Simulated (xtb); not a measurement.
Relaxation of Ga(Me)2 (intended: SMILES [CH3][Ga][CH3]; all coordinates scaled by 1.25). Method: GFN2-xTB (xtb).

```bash
xtb start.xyz --gfn 2 --chrg 0 --uhf 1 --ohess vtight --cycles 600 --iterations 500
```

```xyz
9

Ga     0.414642     1.347559     0.095347
C     -0.780767     0.412976    -2.141768
H     -0.029618     0.659071    -3.254793
H     -2.013030     0.966385    -2.323079
H     -0.925604    -0.938090    -2.002276
C      0.785640    -0.372699     2.144394
H      1.640112    -1.362296     1.744229
H     -0.405881    -0.946559     2.489599
H      1.314407     0.233745     3.248305
```

Output:

```
   -------------------------------------------------
          |                Calculation Setup                |
           -------------------------------------------------

          program call               : xtb start.xyz --gfn 2 --chrg 0 --uhf 1 --ohess vtight --cycles 600 --iterations 500
          coordinate file            : start.xyz


molecular fragmentation (1/2 indicates fragments):
122222222
# atoms in fragment 1/2:     1     8
 fragment masses (1/2) :       69.72       30.07
CMA distance (Bohr)    :   2.732
constraining FC (au)   :  0.0500

           -------------------------------------------------
          |                 G F N 2 - x T B                 |
           -------------------------------------------------

        Reference                      10.1021/acs.jctc.8b01176
      * Hamiltonian:
        H0-scaling (s, p, d)           1.850000    2.230000    2.230000
        zeta-weighting                 0.500000
      * Dispersion:
        s8                             2.700000
        a1                             0.520000
        a2                             5.000000
        s9                             5.000000
      * Repulsion:
        kExp                           1.500000    1.000000
        rExp                           1.000000
      * Coulomb:
        alpha                          2.000000
        third order                    shell-resolved
        anisotropic                    true
        a3                             3.000000
        a5                             4.000000
        cn-shift                       1.200000
        cn-exp                         4.000000
        max-rad                        5.000000


          ...................................................
          :                      SETUP                      :
          :.................................................:
          :  # basis functions                  24          :
          :  # atomic orbitals                  23          :
          :  # shells                           13          :
          :  # electrons                        17          :
          :  max. iterations                   500          :
          :  Hamiltonian                  GFN2-xTB          :
          :  restarted?                      false          :
          :  GBSA solvation                  false          :
          :  PC potential                    false          :
          :  electronic temp.          300.0000000     K    :
          :  accuracy                    1.0000000          :
          :  -> integral cutoff          0.2500000E+02      :
          :  -> integral neglect         0.1000000E-07      :
          :  -> SCF convergence          0.1000000E-05 Eh   :
          :  -> wf. convergence          0.1000000E-03 e    :
          :  Broyden damping             0.4000000          :
          :  net charge                          0          :
          :  unpaired electrons                  1          :
          ...................................................

 iter      E             dE          RMSdq      gap      omega  full diag
   1     -8.1975796 -0.819758E+01  0.182E+01    3.61       0.0  T
   2     -8.2598792 -0.622996E-01  0.775E+00    4.72       1.0  T
   3     -8.2416997  0.181795E-01  0.739E+00    3.17       1.0  T
   4     -8.2525886 -0.108889E-01  0.152E+00    3.49       1.0  T
   5     -8.2177138  0.348748E-01  0.222E+00    3.50       1.0  T
   6     -8.2760696 -0.583558E-01  0.541E-01    3.81       1.0  T
   7     -8.2773373 -0.126773E-02  0.251E-01    3.77       1.0  T
   8     -8.2773465 -0.913782E-05  0.938E-02    3.76       1.0  T
   9     -8.2773909 -0.444203E-04  0.179E-02    3.76       1.9  T
  10     -8.2773909  0.488464E-09  0.928E-03    3.76       3.6  T
  11     -8.2773911 -0.152876E-06  0.379E-03    3.76       8.8  T
  12     -8.2773911 -0.734759E-08  0.222E-03    3.76      15.0  T
  13     -8.2773911 -0.202059E-09  0.590E-04    3.76      56.5  T
  14     -8.2773911 -0.270516E-09  0.200E-04    3.76     166.8  T

   *** convergence criteria satisfied after 14 iterations ***

         #    Occupation            Energy/Eh            Energy/eV
      -------------------------------------------------------------
         1        2.0000           -0.5230155             -14.2320
       ...           ...                  ...                  ...
         3        2.0000           -0.4780812             -13.0093
         4        2.0000           -0.4265017             -11.6057
         5        2.0000           -0.4263942             -11.6028
         6        2.0000           -0.4247870             -11.5590
         7        2.0000           -0.4241320             -11.5412
         8        2.0000           -0.3550022              -9.6601
         9        1.0000           -0.3310240              -9.0076 (HOMO)
        10                         -0.1928088              -5.2466 (LUMO)
[...]

 ---------------------------------------------------------------------------
     #   Z sym  total        # sym  WBO       # sym  WBO       # sym  WBO
 ---------------------------------------------------------------------------
     1  31 Ga   2.010 --     2 C    0.843     6 C    0.843
     2   6 C    3.843 --     5 H    0.944     4 H    0.940     3 H    0.940
                             1 Ga   0.843     6 C    0.169
     3   1 H    0.998 --     2 C    0.940
     4   1 H    0.998 --     2 C    0.940
     5   1 H    0.999 --     2 C    0.944
     6   6 C    3.843 --     8 H    0.942     7 H    0.942     9 H    0.940
                             1 Ga   0.843     2 C    0.169
     7   1 H    0.999 --     6 C    0.942
     8   1 H    0.999 --     6 C    0.942
     9   1 H    0.997 --     6 C    0.940
 ---------------------------------------------------------------------------

Topologies differ in total number of bonds
Writing topology from bond orders to xtbtopo.mol

molecular dipole:
                 x           y           z       tot (Debye)
 q only:        0.073       0.230       0.017
   full:        0.045       0.142       0.011       0.379
molecular quadrupole (traceless):
                xx          xy          yy          xz          yz          zz
 q only:        0.265       0.310       0.930      -0.588       0.388      -1.194
  q+dip:       -0.767       0.172      -0.125       0.762      -0.277       0.892
   full:        1.019       0.010       0.706      -1.207       0.566      -1.725

           -------------------------------------------------
          |                Geometry Summary                 |
           -------------------------------------------------

      molecular mass/u    :       99.7921824
   center of mass at/Å    :        0.1841450       0.5913807       0.0415138
  moments of inertia/u·Å² :        0.2433866E+02   0.1327167E+03   0.1507201E+03
rotational constants/cm⁻¹ :        0.6926277E+00   0.1270197E+00   0.1118473E+00

 * 6 selected distances

     #   Z          #   Z                                           value/Å
     2   6 C        3   1 H                                       1.0928251
     2   6 C        4   1 H                                       1.0927321
     2   6 C        5   1 H                                       1.0915363 (min)
     6   6 C        7   1 H                                       1.0922119
     6   6 C        8   1 H                                       1.0920401
     6   6 C        9   1 H                                       1.0929545 (max)

 * 1 distinct bonds (by element types)
Molecule has no symmetry elements
It seems to be the C1 point group

   Z      Z             #   av. dist./Å        max./Å        min./Å
   1 H    6 C           6     1.0923833     1.0929545     1.0915363

           -------------------------------------------------
          |               Frequency Printout                |
           -------------------------------------------------
 projected vibrational frequencies (cm⁻¹)
eigval :       -0.00    -0.00    -0.00     0.00     0.00     0.00
eigval :      -56.49    32.32    67.56   331.29   370.85   455.12
eigval :      462.08   485.37   517.99  1164.62  1212.65  1446.68
eigval :     1448.93  1450.54  1452.52  2937.52  2941.14  2947.27
eigval :     2949.05  2953.58  2957.42
 reduced masses (amu)
   1: 29.55   2: 31.05   3: 39.87   4: 33.34   5: 50.28   6: 11.93   7:  6.11   8:  1.54
   9: 19.91  10: 15.04  11: 25.75  12:  2.70  13:  2.72  14:  2.64  15:  4.32  16:  2.73
  17:  2.71  18:  1.72  19:  1.70  20:  1.72  21:  1.71  22:  1.25  23:  1.25  24:  1.97
  25:  1.95  26:  1.98  27:  1.95
 IR intensities (km·mol⁻¹)
   1:  0.03   2:  0.23   3:  0.02   4:  0.02   5:  0.01   6:  0.00   7:  0.03   8:  0.00
   9:  0.18  10: 12.44  11: 65.96  12: 27.09  13: 14.21  14: 23.84  15: 74.11  16: 98.52
  17:  0.03  18:  0.49  19:  0.15  20:  0.40  21:  0.65  22:  2.31  23: 47.01  24: 39.97
  25: 28.23  26: 44.87  27: 54.04
 Raman intensities (Ä⁴*amu⁻¹)
   1:  0.00   2:  0.00   3:  0.00   4:  0.00   5:  0.00   6:  0.00   7:  0.00   8:  0.00
   9:  0.00  10:  0.00  11:  0.00  12:  0.00  13:  0.00  14:  0.00  15:  0.00  16:  0.00
  17:  0.00  18:  0.00  19:  0.00  20:  0.00  21:  0.00  22:  0.00  23:  0.00  24:  0.00
  25:  0.00  26:  0.00  27:  0.00
 output can be read by thermo (or use thermo option).
 writing <g98.out> molden fake output.
 recommended (thermochemical) frequency scaling factor: 1.0
           -------------------------------------------------
          |             Thermodynamic Functions             |
           -------------------------------------------------

c1  symmetry found (for desy threshold:  0.10E+00) used in thermo

          ...................................................
          :                      SETUP                      :
          :.................................................:
          :  # frequencies                          20      :
          :  # imaginary freq.                       1      :
          :  linear?                             false      :
          :  only rotor calc.                    false      :
          :  symmetry                               c1      :
          :  rotational number                       1      :
          :  scaling factor                  1.0000000      :
          :  rotor cutoff                   50.0000000 cm⁻¹ :
          :  imag. cutoff                  -20.0000000 cm⁻¹ :
          :.................................................:

    mode    ω/cm⁻¹     T·S(HO)/kcal·mol⁻¹    T·S(FR)/kcal·mol⁻¹   T·S(vib)
   ------------------------------------------------------------------------
       1     32.32    -1.69391 ( 14.87%)    -1.18427 ( 85.13%)    -1.26006
       2     67.56    -1.25916 ( 76.92%)    -0.96667 ( 23.08%)    -1.19166
   ------------------------------------------------------------------------

   temp. (K)  partition function   enthalpy   heat capacity  entropy
                                   cal/mol     cal/K/mol   cal/K/mol   J/K/mol
 298.15  VIB   57.5                 2140.726     11.991     13.551
         ROT  0.533E+05              888.752      2.981     24.610
         INT  0.306E+07             3029.479     14.972     38.160
         TR   0.964E+27             1481.254      4.968     39.694
         TOT                        4510.7325    19.9398    77.8540   325.7411

       T/K    H(0)-H(T)+PV         H(T)/Eh          T*S/Eh         G(T)/Eh
   ------------------------------------------------------------------------
    298.15    0.718831E-02    0.723086E-01    0.369909E-01    0.353176E-01
   ------------------------------------------------------------------------

         :::::::::::::::::::::::::::::::::::::::::::::::::::::
         ::                  THERMODYNAMIC                  ::
         :::::::::::::::::::::::::::::::::::::::::::::::::::::
         :: total free energy          -8.419942927950 Eh   ::
         ::.................................................::
         :: total energy               -8.455260571085 Eh   ::
         :: zero point energy           0.065120277410 Eh   ::
         :: G(RRHO) w/o ZPVE           -0.029802634274 Eh   ::
         :: G(RRHO) contrib.            0.035317643136 Eh   ::
         :::::::::::::::::::::::::::::::::::::::::::::::::::::
imag cut-off (cm-1) :    5.00
 found            1  significant imaginary frequency
 writing imag mode distorted coords to xtbhess.xyz
 for further optimization.

optimized geometry written to: xtbopt.xyz


           -------------------------------------------------
          | TOTAL ENERGY               -8.455260571085 Eh   |
          | TOTAL ENTHALPY             -8.382951983898 Eh   |
          | TOTAL FREE ENERGY          -8.419942927950 Eh   |
          | GRADIENT NORM               0.001451864897 Eh/α |
          | HOMO-LUMO GAP               3.594087394369 eV   |
           -------------------------------------------------
```

xtb reports convergence, but the final gradient norm is 0.0015 Eh/bohr, too large for a stationary point.
